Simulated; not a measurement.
Consider the redistribution: `[AlH2][O][SiH2]Br` + `[CH3][Al]([OH])[CH2]F` → `[CH3][Al]([OH])[AlH2]` + `FCO[SiH2]Br`.

Gas-phase electronic energies from the program, PBE0-D4/def2-TZVP geometries. CCSD(T)/CBS adds triple-zeta CCSD(T) − MP2 to the extrapolated MP2 energy (def2 sets, frozen cores). For Br outer-core shells are correlated without core-valence functions, which leaves a few kJ/mol of doubt a bond. Scalar relativity is left out up to krypton. Each species was taken in one conformer, which may not be the lowest.

`[AlH2][O][SiH2]Br`:

Cartesian coordinates in Å:
```
Al -0.800 1.599 0.597
O -0.302 0.152 -0.123
Si 0.438 -1.201 -0.577
Br 2.277 -1.496 0.645
H -0.278 2.946 -0.036
H -1.784 1.501 1.826
H 0.873 -1.120 -1.989
H -0.423 -2.381 -0.343
```

`[CH3][Al]([OH])[CH2]F`:

```xyz
11

C     1.798   -0.061   -0.434
Al   -0.102    0.305   -0.336
O    -0.785    1.378   -1.464
C    -1.299   -0.520    1.017
F    -0.560   -1.371    1.854
H     2.254   -0.059    0.560
H     1.978   -1.055   -0.856
H     2.320    0.665   -1.060
H    -1.708    1.616   -1.509
H    -2.103   -1.118    0.570
H    -1.794    0.220    1.658
```

`[CH3][Al]([OH])[AlH2]`:

Cartesian coordinates in Å:
```
C 0.246 0.015 -1.877
Al -0.105 0.457 -0.009
O -0.521 2.090 0.271
Al 0.019 -1.217 1.981
H 0.138 0.891 -2.522
H 1.259 -0.381 -2.008
H -0.439 -0.759 -2.237
H -0.717 2.447 1.135
H 1.349 -1.436 2.837
H -1.230 -2.107 2.430
```

`FCO[SiH2]Br`:

Z-matrix (Å, degrees):
```
C
O 1 1.376
F 1 1.374 2 110.3
H 1 1.095 2 111.3 3 118.9
H 1 1.092 2 108.2 3 -117.9
Si 2 1.643 1 126.7 3 -58.7
Br 6 2.220 2 109.9 1 -50.9
H 6 1.476 2 112.3 1 68.2
H 6 1.474 2 105.5 1 -168.3
```

```csv
species,CCSD(T)/CBS(def2) energy (Eh)
`[AlH2][O][SiH2]Br`,-3182.13066
`[CH3][Al]([OH])[CH2]F`,-496.75369
`[CH3][Al]([OH])[AlH2]`,-600.90874
`FCO[SiH2]Br`,-3077.90045
```

Problem. Work out ΔE.

Solution. ΔE = (-600.90874) + (-3077.90045) − (-3182.13066) − (-496.75369) = 0.07516 Eh = +47.2 kcal/mol.

Largest T1 diagnostic among the species: 0.012.

From PBE to PBE0 (25 % exact exchange), in def2-TZVPP and without D4, ΔE moves by +1.2 kcal/mol.

Wall times of runs on species here (8 to 11 atoms): PBE0-D4/def2-TZVPP single point (4 runs), 1.9 to 3.9 s each on 2 to 4 threads; PBE0-D4/def2-TZVP relaxation (4 runs), 18 s to 3.6 min each on 2 to 4 threads; CCSD(T)/def2-TZVPP single point (4 runs), 33 to 96 s each on 2 to 4 threads; PBE0-D4/def2-TZVP vibrational analysis, 2.6 min on 2 threads. They ran on various Arm Neoverse and Intel Xeon processors. The hosts were shared with other jobs. The program was a development build.
